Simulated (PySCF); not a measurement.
## Löwdin shares of the frontier orbitals

Compound: Cu(CO)(N(SiH3)2), CH6CuNOSi2 (singlet state).
Geometry (PBE0-D3(BJ)/def2-SVP, Å), atoms numbered from 1 in this order:
```xyz
12
CH6CuNOSi2 angstrom
Cu     0.0023    0.0001    1.6293
C     -0.0212    0.0016    3.4381
O     -0.0393    0.0079    4.5679
N      0.0260   -0.0056   -0.2012
Si     0.0466    1.5240   -1.0035
Si    -0.0075   -1.5438   -0.9869
H      1.2450    1.7065   -1.8901
H      0.0829    2.6232    0.0198
H     -1.1648    1.7594   -1.8591
H     -1.2177   -1.7384   -1.8547
H     -0.0287   -2.6316    0.0490
H      1.1919   -1.7860   -1.8576
```

Computed with TDDFT wB97X-D/def2-SVPD, vertical, gas phase, core orbitals frozen in the response (PySCF 2.14.0, density-fitted response routines).

Kohn–Sham orbitals with the atoms that hold most of them (Löwdin shares over 4%, at most four atoms; ? is withheld):

```json
{"orbital": "LUMO+2", "ε (eV)": "1.32", "atoms": "Cu1 61%, Si6 8%, Si5 8%, C2 6%"}
{"orbital": "LUMO+1", "ε (eV)": "-0.79", "atoms": "C2 47%, O3 29%, Cu1 20%"}
{"orbital": "LUMO", "ε (eV)": "?", "atoms": "?"}
{"orbital": "HOMO", "ε (eV)": "-8.46", "atoms": "?"}
{"orbital": "HOMO-1", "ε (eV)": "-9.53", "atoms": "N4 30%, Cu1 25%, Si6 10%, Si5 10%"}
{"orbital": "HOMO-2", "ε (eV)": "-10.82", "atoms": "Si5 20%, Si6 19%, H8 18%, H11 18%"}
{"orbital": "HOMO-3", "ε (eV)": "-10.90", "atoms": "Si6 21%, Si5 21%, H12 13%, H7 13%"}
```

Question: Give the leading atoms of the HOMO.

Answer: N4 (bonded to Cu and 2 Si) 51%; Si6 (bonded to N and 3 H) 11%; Si5 (bonded to N and 3 H) 11%; Cu1 (bonded to C and N) 8%. By element: nitrogen 51%, silicon 21%, copper 8%.

Question: Give the leading atoms of the LUMO.

Answer: C2 (bonded to Cu and O) 47%; O3 (bonded to C) 29%; Cu1 (bonded to C and N) 20%.

Question: What is the LUMO energy, and the HOMO–LUMO gap?

Answer: ε(LUMO) = -0.86 eV; the gap is 7.60 eV (0.2794 hartree).

Question: The HOMO–LUMO gap is 7.60 eV. Where does the response calculation put the lowest singlet, and from which orbitals?

Answer: S1 is at 3.63 eV (f = 0.0000), 3.97 eV below the gap, made of HOMO→LUMO (90%). Without the coupling terms of the response equations the lowest excitation would equal the gap.

Question: One configuration dominates each of S1, S2, S3 and S4. Which, and how do the shares of the two leading atoms of either orbital change from the occupied to the empty one?

Answer: 
- S1 (3.63 eV, f 0.0000), HOMO→LUMO (90%): N4 51% → at most 4%, Si6 11% → at most 4%, C2 at most 8% → 47%, O3 at most 8% → 29%; the Löwdin share of copper is 8% in HOMO and 20% in LUMO
- S2 (4.06 eV, f 0.116), HOMO→LUMO+1 (88%): N4 51% → at most 4%, Si6 11% → at most 4%, C2 at most 8% → 47%, O3 at most 8% → 29%; the Löwdin share of copper is 8% in HOMO and 20% in LUMO+1
- S3 (4.15 eV, f 0.023), HOMO-1→LUMO (78%): N4 30% → at most 4%, Cu1 25% → 20%, C2 at most 11% → 47%, O3 at most 11% → 29%; the Löwdin share of copper is 25% in HOMO-1 and 20% in LUMO
- S4 (4.17 eV, f 0.016), HOMO-1→LUMO+1 (78%): N4 30% → at most 4%, Cu1 25% → 20%, C2 at most 11% → 47%, O3 at most 11% → 29%; the Löwdin share of copper is 25% in HOMO-1 and 20% in LUMO+1

Orbitals of the list HOMO-3 to LUMO+2 that lie within 0.01 eV of each other are written together with a slash and their weights summed (≥ marks a lower bound); for degenerate orbitals outside that list single weights are arbitrary.

On an Arm Neoverse V1 with one thread, no GPU, on a shared host, this took 2.5 min of wall time (with the writing of density and orbital grids) and 1.1 GiB of memory at its peak.
